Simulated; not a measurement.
B(NHMe2)H3 (C2H10BN). Total charge 0; singlet. Geometry PBE0-D4/def2-SVP; atoms count from 1.

```xyz
14

B     0.7978   -0.9695   -0.8496
N     0.2706    0.1274    0.2358
C    -0.7276   -0.4424    1.1469
C    -0.2117    1.3502   -0.4149
H     1.0988    0.3666    0.7838
H    -0.2974   -1.3218    1.6410
H    -1.5904   -0.7706    0.5522
H    -1.0538    0.2945    1.8978
H    -0.5307    2.1008    0.3255
H     0.5877    1.7563   -1.0461
H    -1.0589    1.0860   -1.0616
H     1.2296   -1.9085   -0.1897
H     1.6702   -0.4019   -1.4979
H    -0.1843   -1.2672   -1.5231
```

(1) Estimate the Mulliken populations from the PBE0/def2-TZVP orbitals of the program.

(2) And the Mayer bond orders between bonded heavy atoms (over 0.3)?

## Answers

(1) 
```csv
atom,charge (e)
B1,-0.35
N2,-0.07
C3,-0.30
C4,-0.30
H5,0.24
H6,0.16
H7,0.15
H8,0.13
H9,0.13
H10,0.16
H11,0.15
H12,-0.04
H13,-0.04
H14,-0.04
```
Mulliken values and Mayer orders depend strongly on the basis.

(2) B1–N2 0.72 (1.63 Å); N2–C3 0.95 (1.47 Å); N2–C4 0.95 (1.47 Å).
